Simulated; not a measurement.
Reaction (substitution at a C–Si bond): `F[SiH2]CC[SiH3]` + NH₃ → `NCC[SiH2]F` + SiH₄

Computed with an electronic-structure code on PBE0-D4/def2-TZVP structures; ΔE is electronic, products minus reactants. CCSD(T)/CBS adds triple-zeta CCSD(T) − MP2 to the extrapolated MP2 energy (def2 sets, frozen cores). This one scheme is used for every species. Functionals use def2-TZVPP. One conformer a species, not always the lowest.

`F[SiH2]CC[SiH3]`:

Z-matrix (Å, degrees):
```
Si
C 1 1.863
F 1 1.605 2 108.8
H 1 1.484 2 112.6 3 118.7
H 1 1.485 2 110.5 3 -118.1
C 2 1.534 1 116.0 3 -52.2
H 2 1.098 1 107.0 3 -176.4
H 2 1.097 1 106.8 3 70.9
Si 6 1.881 2 115.9 1 -67.9
H 6 1.095 2 110.3 1 55.2
H 6 1.096 2 109.8 1 171.3
H 9 1.487 6 109.6 2 -171.5
H 9 1.487 6 111.7 2 68.2
H 9 1.489 6 109.9 2 -51.9
```

NH₃:

```xyz
4

N     0.170   -0.055    0.218
H    -0.403   -0.855   -0.024
H    -0.459    0.712    0.419
H     0.692    0.198   -0.613
```

`NCC[SiH2]F`:

Z-matrix (Å, degrees):
```
C
C 1 1.521
N 1 1.455 2 110.5
H 1 1.095 2 109.4 3 -118.3
H 1 1.101 2 109.1 3 125.6
Si 2 1.858 1 114.8 3 174.7
H 2 1.097 1 110.2 3 -62.8
H 2 1.097 1 109.3 3 53.5
H 3 1.013 1 110.2 2 62.7
H 3 1.013 1 110.7 2 -179.3
F 6 1.606 2 109.8 1 62.2
H 6 1.486 2 111.3 1 -56.0
H 6 1.485 2 111.2 1 -179.1
```

SiH₄:

```xyz
5

Si    0.000    0.000    0.000
H    -1.050   -1.044    0.107
H     0.639    0.197    1.326
H    -0.614    1.275   -0.448
H     1.025   -0.429   -0.984
```

```csv
level,ΔE (kJ/mol)
PBE-D4,59.4
HF/def2-SVP,32.7
```

What does CCSD(T)/CBS give? (An estimate is asked.)

Computed: +60.7 kJ/mol. The listed levels differ from it by -1.3, -28.0 kJ/mol.

What do rigid-rotor, harmonic-oscillator terms from PBE0-D4/def2-TZVP frequencies (298.15 K, 1 bar) make of the CCSD(T)/CBS value? (Estimate.)

The program gave: ΔZPE = -1.1 kJ/mol, ΔH = +57.6 kJ/mol, ΔS = -15 J/(mol·K), ΔG = +61.9 kJ/mol. Modes under 50 cm⁻¹ make the entropy rough.

Largest T1 diagnostic among the species: 0.011.

At CCSD(T), def2-SVP lies −21.3 kJ/mol from the extrapolated value and def2-TZVPP −3.8 kJ/mol. Leaving LDA and LC-ωPBE aside and taking each functional with its dispersion term where it has one, the values, not all of them listed here, spread over 5.5 kJ/mol, from B2PLYP to r2SCANh-D4. The D4 term adds +7.6 kJ/mol with B3LYP and +4.3 kJ/mol with PBE0; it sums over pairs of atoms, weighted by their polarisabilities, and B3LYP, whose exchange is more repulsive, gets the larger term.

B3LYP here is the variant with VWN-RPA as its local correlation; programs differ in this.

CCSD(T)/CBS has its own doubt, a few kJ/mol and more with outer-core shells, so smaller differences from it don't rank the levels.

Wall-clock times of runs on species here (4 to 14 atoms): PBE0-D4/def2-TZVPP single point (4 runs), 0.45 to 2.8 s each; PBE-D4/def2-TZVPP single point (4 runs), 0.6 to 2.4 s each; CCSD(T)/def2-SVP single point (4 runs), 0.15 to 6 s each; r2SCANh-D4/def2-TZVPP single point (4 runs), 1.1 to 5 s each; PBE0-D4/def2-TZVP vibrational analysis (4 runs), 7.5 s to 2.9 min each; CCSD(T)/def2-TZVPP single point (4 runs), 1 s to 3.7 min each. They ran on 2 to 4 threads of various AMD EPYC and Arm Neoverse processors (where recorded). Some hosts were shared, so the times are rough. The program was a development build.
